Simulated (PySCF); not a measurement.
# Hs(100+): ionisation energy

Hs(100+) [He] 2s2 2p4 (3P) → Hs(101+) [He] 2s2 2p3 (4S), as a difference of total energies. Calculation: PySCF 2.14, in an even-tempered Gaussian basis (17 s from 99 bohr⁻², ratio 2.2; 10 p from 130 bohr⁻², ratio 2.2; 5 d from 490 bohr⁻², ratio 2.4; 5 f from 730 bohr⁻², ratio 2.4; 4 g from 1100 bohr⁻², ratio 2.4); the non-relativistic Hamiltonian (point nucleus). Correlated levels: nothing frozen; virtual orbitals above 40 to 60 times the deepest correlated orbital energy dropped. The calculations carry no spin-orbit coupling.

| method | ionisation energy (eV) |
| --- | --- |
| UHF | 35903.4 |
| LDA | 35889.3 |
| PBE | 35906.3 |
| PBE0 | 35906.1 |
| r2SCAN | 35909.9 |
| BLYP | 35908.7 |
| BHandHLYP | 35907.0 |
| MP2 (all electrons) | 35905.0 |
| SCS-MP2 (all electrons) | 35905.1 |

Spin-orbit coupling is strong in these open shells (close to jj coupling). The scalar numbers leave it out and a first-order estimate fails, so it can dominate the gap to the real levels.

All relativistic terms are absent from these numbers, so their closeness to the reference says little about the methods.

For comparison: 37000 ± 500 eV (theoretical estimate listed by NIST; NIST Atomic Spectra Database, ionization energies).
